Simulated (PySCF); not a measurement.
The aim was a calculation of FNa, charge -1, doublet, at the geometry of the source list (a state made from the parent by changing its charge; the spin is typed, not shown lowest) with PySCF with LC-WPBE/6-31G, TDA.

PySCF was given this input:
```python
from pyscf import gto, scf, dft, tdscf

mol = gto.M(
    atom='''
Na   -0.44770000   -0.40690000   -0.63410000
F     0.44770000    0.40690000    0.63410000
''',
    basis='6-31g',
    charge=-1,
    spin=1,
    verbose=4,
)

mf = dft.UKS(mol)
mf.xc = 'lc_wpbe'
mf.kernel()
td = mf.TDA()
td.nstates = 5
td.max_cycle = 1
td.kernel()
td.analyze()
```

It wrote (shortened):

```
eigh max_cycle = 1

TD-SCF states [0, 1, 2, 3, 4] not converged.
Excitation energies (eV)
[1.6014393  1.60145507 2.85164105 4.3331314  5.10460769]

** Excitation energies and oscillator strengths **
Excited State   1:      1.60144 eV    774.20 nm  f=0.3092
      11a ->   12a      0.88785
      11a ->   13a      0.45993
Excited State   2:      1.60146 eV    774.20 nm  f=0.3092
      11a ->   12a      0.45993
      11a ->   13a     -0.88785
Excited State   3:      2.85164 eV    434.78 nm  f=0.2186
      11a ->   14a     -0.97920
      11a ->   15a     -0.20289
Excited State   4:      4.33313 eV    286.13 nm  f=0.0202
      11a ->   14a      0.20289
      11a ->   15a     -0.97920
Excited State   5:      5.10461 eV    242.89 nm  f=0.0200
      10b ->   11b      0.99991

** Transition electric dipole moments (AU) **
state          X           Y           Z        Dip. S.      Osc.
  1         2.0657      0.5590     -1.8171      7.8817      0.3092
  2         1.2481     -2.4229      0.6735      7.8817      0.3092
  3        -0.9037     -0.8214     -1.2800      3.1296      0.2186
  4        -0.2229     -0.2026     -0.3158      0.1905      0.0202
  5         0.2960      0.0764     -0.2581      0.1601      0.0200

** Transition velocity dipole moments (imaginary part, AU) **
state          X           Y           Z        Dip. S.      Osc.
  1         0.0990      0.0268     -0.0871      0.0181      0.2050
  2         0.0598     -0.1161      0.0323      0.0181      0.2050
  3        -0.0878     -0.0798     -0.1243      0.0295      0.1879
  4        -0.0247     -0.0224     -0.0349      0.0023      0.0098
  5         0.0162      0.0042     -0.0142      0.0005      0.0017

** Transition magnetic dipole moments (imaginary part, AU) **
state          X           Y           Z
  1        -0.3009      0.5842     -0.1624
  2         0.4981      0.1348     -0.4381
  3         0.0000      0.0000     -0.0000
  4         0.0000      0.0000     -0.0000
  5         0.0300     -0.0592      0.0168
```

Question: What went wrong, and how is it mended?

Answer: td.max_cycle is too small. The run doesn't converge: `TD-SCF states [0, 1, 2, 3, 4] not converged.`. Mend: leave the default.
```diff
 td.nstates = 5
-td.max_cycle = 1
 td.kernel()
```
In the mended run all five TDA roots converge, to 1.58, 1.58, 2.83, 4.28 and 4.53 eV at this geometry. The ground-state SCF energy, -262.01169 Eh, is the same in both runs.
